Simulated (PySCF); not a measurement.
Two species compared at the same levels of theory.

First species: C6H5NOS.
Atom-mapped SMILES: `[OH:1][c:2]1[cH:3][nH:4][c:5]2[cH:6][cH:7][s:8][c:9]12` (hydrogens: H10 on O1; H11 on C3; H12 on N4; H13 on C6; H14 on C7)

Geometry (GFN2-xTB, Å), atoms numbered from 1 in this order:
```xyz
14
C6H5NOS angstrom
O      2.443   -1.509   -0.396
C      1.507   -0.550   -0.150
C      1.770    0.760    0.173
N      0.588    1.439    0.352
C     -0.441    0.578    0.146
C     -1.854    0.591    0.160
C     -2.352   -0.634   -0.142
S     -1.143   -1.841   -0.452
C      0.102   -0.671   -0.169
H      1.992   -2.337   -0.595
H      2.719    1.242    0.285
H      0.514    2.411    0.594
H     -2.464    1.448    0.379
H     -3.381   -0.927   -0.206
```

Second species: CH7FN2SSi.
InChI=1S/CH7FN2SSi/c1-5-6(2,3)4/h3-4H2,1H3

Levels: PBE0/def2-SVPD for dipole moment, HOMO energy, LUMO energy, HOMO–LUMO gap, static isotropic polarisability and electronic spatial extent ⟨r²⟩ about the centre of nuclear charge; TDDFT PBE0/def2-SVPD for lowest singlet excitation; TDA PBE0/def2-SVPD for lowest triplet excitation (Tamm–Dancoff); GFN2-xTB for rotational constant A and rotational constant C. Geometries: GFN2-xTB. Each structure is a single optimised conformer of the isolated species, non-relativistic unless stated. Electronic properties by PySCF.

The conformers computed, where there is a choice (atom-mapped SMILES and torsion angles):
- `[OH:1][c:2]1[cH:3][nH:4][c:5]2[cH:6][cH:7][s:8][c:9]12`: H–O1–C2–C3 180°
- `[CH3:1][S:2][Si:3]([NH2:4])([NH2:5])[F:6]`: C1–S2–Si3–N4 -169°, H–N4–Si3–S2 -53°, H–N4–Si3–S2 83°, H–N5–Si3–S2 49°, H–N5–Si3–S2 -171°

| property | column X | column Y |
| --- | --- | --- |
| dipole moment | 1.78 D | 2.19 D |
| HOMO energy | -6.93 eV | -5.61 eV |
| LUMO energy | 0.18 eV | -0.32 eV |
| HOMO–LUMO gap | 7.11 eV | 5.29 eV |
| lowest singlet excitation | 5.80 eV | 4.59 eV |
| lowest triplet excitation (Tamm–Dancoff) | 5.34 eV | 3.25 eV |
| static isotropic polarisability | 74.5 au | 96.8 au |
| electronic spatial extent ⟨r²⟩ about the centre of nuclear charge | 902 bohr² | 1194 bohr² |
| rotational constant A | 3.160 GHz | 2.522 GHz |
| rotational constant C | 1.542 GHz | 0.918 GHz |

**Question.** Which column belongs to which species?

**Answer.** Column X is the second species and column Y the first. The first has 14 atoms and 72 electrons, the second 13 and 66.

**Question.** How does each property change from the first species to the second?

**Answer.** dipole moment -0.41 D; HOMO energy -1.32 eV; LUMO energy +0.50 eV; HOMO–LUMO gap +1.82 eV; lowest singlet excitation +1.21 eV; lowest triplet excitation (Tamm–Dancoff) +2.09 eV; static isotropic polarisability -22.3 au; electronic spatial extent ⟨r²⟩ about the centre of nuclear charge -292 bohr²; rotational constant A +0.638 GHz; rotational constant C +0.624 GHz.

On the first: S1 lies 0.70 eV below the HOMO–LUMO gap; its leading configuration is HOMO→LUMO+1, weight 0.98. The vertical singlet–triplet gap S1 − T1 is 1.34 eV (TDDFT singlet less Tamm–Dancoff triplet; S1: HOMO→LUMO+1, weight 0.98; T1: HOMO→LUMO, weight 0.88).

On the second: The vertical singlet–triplet gap S1 − T1 is 0.46 eV (TDDFT singlet less Tamm–Dancoff triplet; S1: HOMO→LUMO+1, weight 0.63, beside HOMO→LUMO, weight 0.32; T1: HOMO→LUMO+1, weight 0.63).

Timing: of two timed runs behind this (TDDFT PBE0/def2-SVPD; inputs of 13 to 14 atoms), the shorter took 21 s of wall time and the longer 66 s, on one thread of Arm Neoverse V1 or Intel Xeon Platinum 8488C. The hosts were shared with other jobs.
